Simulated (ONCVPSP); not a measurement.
**Rh: ONCV pseudisation with LDA (Perdew-Zunger), scalar-relativistic reference atom.**

ONCVPSP 4.0.1 was run on this input:

```
# ATOM AND REFERENCE CONFIGURATION
# atsym  z   nc   nv     iexc    psfile
  Rh 45.00    6    3        3      upf
#
#   n    l    f
    1    0    2.00
    2    0    2.00
    2    1    6.00
    3    0    2.00
    3    1    6.00
    3    2   10.00
    4    0    2.00
    4    1    6.00
    4    2    6.00
#
# PSEUDOPOTENTIAL AND OPTIMIZATION
# lmax
    2
#
#   l,   rc,      ep,       ncon, nbas, qcut
    0    1.60    0.00    4    9    6.20
    1    1.05    0.00    5    7    7.40
    2    2.15    0.00    4    9    7.90
#
# LOCAL POTENTIAL
# lloc, lpopt,  rc(5),   dvloc0
    4    5    0.95    0.00
#
# VANDERBILT-KLEINMAN-BYLANDER PROJECTORs
# l, nproj, debl
    0    1    1.10
    1    2    3.50
    2    2    0.40
#
# MODEL CORE CHARGE
# icmod, fcfact, rcfact
    0    0.00    0.00
#
# LOG DERIVATIVE ANALYSIS
# epsh1, epsh2, depsh
   -6.00    5.00    0.04
#
# OUTPUT GRID
# rlmax, drl
    6.00    0.01
#
# TEST CONFIGURATIONS
# ncnf
    4
# nvcnf
#   n    l    f
    4
    4    0    2.00
    4    1    6.00
    4    2    8.00
    5    0    1.00
#
    3
    4    0    2.00
    4    1    6.00
    4    2    8.00
#
    3
    4    0    2.00
    4    1    6.00
    4    2    7.00
#
    3
    4    0    2.00
    4    1    6.00
    4    2    5.00
#
```

Command:

```bash
oncvpsp.x < Rh.dat > Rh.out
```

The program printed (shortened: citation, most of the input echo, consistency checks and plot data are left out):

```
ONCVPSP  (Optimized Norm-Conservinng Vanderbilt PSeudopotential)
scalar-relativistic version 4.0.1

test_data: must have ncon+3 <= nbas <= ncon+5, l=   1
 for nproj=2
ERROR: test_data found   1 ERROR; stopping
```

The run stopped because the input breaks a rule of the program on the basis size: nbas must lie between ncon + 3 and ncon + 5.

The run took about 0.01 s on one core of a shared server CPU.
